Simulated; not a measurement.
Species: the phosphorus ion P+. Configuration: [Ne] 3s2 3p2.

All-electron calculation, Dirac Kohn-Sham, PBE, spin-unpolarised, spherical densities, point nucleus; open shells fill j = l - 1/2 first. Program: a radial shooting solver on a logarithmic mesh with Libxc functionals.

Energy parts (eV):
| part | energy |
|---|---|
| total | -9294.006 |
| kinetic | 9328.775 |
| electron-nucleus | -22034.314 |
| Hartree | 4029.817 |
| exchange-correlation | -618.285 |

Orbitals (lengths in bohr, moments of r in powers of bohr):
\begin{tabular}{lrrrr}
orbital & occ. & eigenvalue (eV) & <r^4> & small-component weight \\ \hline
1s1/2 & 2 & -2094.792 & 0.0005400 & 2.83e-03 \\
2s1/2 & 2 & -184.5666 & 0.1898 & 4.17e-04 \\
2p1/2 & 2 & -135.7003 & 0.1890 & 3.96e-04 \\
2p3/2 & 4 & -134.7823 & 0.1922 & 3.94e-04 \\
3s1/2 & 2 & -23.2662 & 24.01 & 6.15e-05 \\
3p1/2 & 2 & -14.2412 & 50.29 & 4.63e-05 \\
3p3/2 & 0 & -14.1755 & 50.89 & 4.61e-05 \\
\end{tabular}

The highest occupied level is 3p1/2 at -14.241 eV. Summed over all electrons, <r^2> = 20.79 bohr^2, which gives a Langevin (diamagnetic) susceptibility term of -16.5 x 10^-6 cm^3/mol. For comparison, the ionisation energy in NIST's Atomic Spectra Database is 19.769 eV (semi-empirical). In exact Kohn-Sham theory the highest level is minus the ionisation energy, but local and semilocal functionals leave it too shallow, through self-interaction and a potential that decays too fast; potentials with the right tail come closer. The density falls to 0.001 e/bohr^3 at r = 3.83 bohr.

Beside tabulated values, note that spin-unpolarised runs miss the spin-polarisation part of the exchange energy of open shells.

Time and hardware: the calculation behind this needed 0.06 s on one thread (processor not recorded).
